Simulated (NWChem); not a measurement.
```json
[
 {"": "A", "SMILES": "B(Br)C", "formula": "CH4BBr", "geometry optimised at": "PBE0/def2-SVP"},
 {"": "B", "SMILES": "[BiH2][SiH3]", "formula": "SiBiH5", "geometry optimised at": "PBE0/def2-SVP"},
 {"": "C", "SMILES": "CBI", "formula": "CH4BI", "geometry optimised at": "PBE0/def2-SVP"},
 {"": "D", "SMILES": "N[SiH3]", "formula": "SiNH5", "geometry optimised at": "PBE0/def2-SVP"}
]
```

Problem. Rank by lowest singlet excitation energy, lowest first, as NWChem gives it at CAM-B3LYP/def2-SVPD, TDA; def2 core potentials past Kr.

Solution. C (4.45 eV), A (5.09 eV), B (5.72 eV), D (6.33 eV)
